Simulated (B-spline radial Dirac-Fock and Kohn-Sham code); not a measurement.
## Binding energies of Sg⁷⁹⁺

System: the Sg⁷⁹⁺ ion in the configuration [Ar] 3d9 (predicted ground configuration); nuclear rms radius 5.9666 fm (A = 269).

Input file task.json (cfg lists n, l and occupation; rrms is the nuclear radius in fm):

```json
{"items": [{
  "Z": 106,
  "q": 79,
  "cfg": [[1, 0, 2], [2, 0, 2], [2, 1, 6], [3, 0, 2], [3, 1, 6], [3, 2, 9]],
  "A": 269,
  "rrms": 5.9666,
  "do": ["binding"]
}]}
```

Run with: `python xray_run.py task.json out`

The computed values come from a radial finite-basis atomic code: multi-electron Dirac-Fock with separately optimised hole states, Breit and Lamb-shift corrections added in first order. Correlation and solid-state effects are left out. Energies are counted from the vacuum level.

All terms are in eV, carry their sign (relaxation lowers the binding energy) and add up to the binding energy; ⟨r⟩ is the mean radius of the orbital in the initial state.

| subshell | −ε (Koopmans) | relaxation | Gaunt | retardation | self-energy | vacuum polarisation | binding energy | ⟨r⟩ (bohr) |
| --- | --- | --- | --- | --- | --- | --- | --- | --- |
| 1s | 172203.5 | -64.73 | -876.03 | 83.51 | -628.28 | 198.03 | 170916.0 | 0.011 |
| 2s | 39023.4 | -21.52 | -118.29 | 9.78 | -115.80 | 36.27 | 38813.9 | 0.045 |
| 2p1/2 | 38045.7 | -27.45 | -194.99 | 15.05 | -20.94 | 7.45 | 37824.8 | 0.035 |
| 2p3/2 | 30010.1 | -19.45 | -112.12 | 28.94 | -11.34 | -0.81 | 29895.3 | 0.047 |
| 3s | 14359.3 | -3.38 | -28.82 | 2.81 | -28.63 | 9.17 | 14310.4 | 0.115 |
| 3p1/2 | 13927.1 | -4.36 | -45.09 | 3.09 | -6.32 | 2.18 | 13876.6 | 0.107 |
| 3p3/2 | 11888.3 | -2.75 | -25.92 | 7.03 | -3.81 | -0.21 | 11862.6 | 0.127 |
| 3d | 11049.1 | -3.79 | -17.20 | 2.49 | 0.40 | -0.22 | 11030.7 | 0.114 |

For the deepest level, K (1s), the Breit terms make up -0.464 % of the binding energy, QED -0.252 % and orbital relaxation -0.038 %.

Spin-orbit splittings: 2p 7929.5 eV, 3p 2014.0 eV.

Going to the tabulated ground configuration of the next ion removes an electron from M4,5 (3d), computed at 11030.7 eV. NIST lists 10870 ± 140 eV as the ionisation energy of this species (theoretical), -160.73 eV from the computed value. Where a p, d or f shell is open in either ion the computed value averages over both j values and all terms, while the table refers to the lowest levels; that difference holds spin-orbit splitting (largest in heavy or highly charged ions), term energies where several electrons share open shells, and correlation, and it can reach 10 % or more.
